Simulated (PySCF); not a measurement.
C5H11Si (SMILES [CH2][Si](C)(C)C=C), doublet, at a GFN2-xTB geometry; CCSD/STO-3G (PySCF).

This input is right and runs as meant.

Input for PySCF:
```python
from pyscf import gto, scf, cc

mol = gto.M(
    atom='''
C    -0.48130263   -0.54229435    1.93985837
Si   -0.30974049   -0.19760081    0.13171235
C    -0.91856830   -1.68566693   -0.89593603
C    -1.26363719    1.38508787   -0.33835726
C     1.53721877    0.04003556   -0.27693796
C     2.11951587    1.19718816   -0.53965245
H    -0.55708985    0.23937689    2.67522094
H    -0.44268157   -1.53660897    2.34889630
H    -0.38333621   -2.58934057   -0.62188198
H    -0.76942544   -1.52536564   -1.95967196
H    -1.97612059   -1.86945095   -0.73474173
H    -2.33395811    1.24964921   -0.21838484
H    -0.96670646    2.21750029    0.29142353
H    -1.07994180    1.66755967   -1.37055090
H     2.14647980   -0.85595015   -0.27363070
H     3.17300341    1.28065482   -0.76451311
H     1.56678460    2.12228493   -0.54998627
''',
    basis='sto-3g',
    spin=1,
    verbose=4,
)

mf = scf.UHF(mol)
mf.kernel()

mycc = cc.CCSD(mf)
mycc.kernel()
print('E(CCSD) = %.10f' % mycc.e_tot)
```

It converges to -479.39501 Eh.

Edit:
```diff
-H     3.17300341    1.28065482   -0.76451311
+H     3,17300341    1.28065482   -0.76451311
```

Question: What does the program do after this edit?

Answer: A coordinate of atom 16 has a decimal comma. The run ends without an error, but with the wrong result: -479.18417 Eh against -479.39501 Eh for the correct input (132.3 kcal/mol). Signs: nuclear repulsion 276.74 Eh in place of 286.42 Eh; <S^2> 0.75 in place of 0.77.

Edit:
```diff
     spin=1,
+    max_memory=4,
 )
```

Question: What happens when this is run?

Answer: max_memory was typed in GB, but PySCF reads MB. The program accepts it and gives the same energy as the correct input, -479.39501 Eh, so here the slip does no harm to the result, but the run is slower (roughly 30 s against 12 s, on shared cores).

Edit:
```diff
 mf = scf.UHF(mol)
-mf.kernel()
+mf.kernel
+print('E =', mf.e_tot)
```

Question: Predict the outcome of the edited job.

Answer: mf.kernel was named but not called. The script prints E = 0, as no SCF has run by then; the correlated step runs the SCF itself and ends at -479.39501 Eh, so the printed SCF energy alone is wrong.
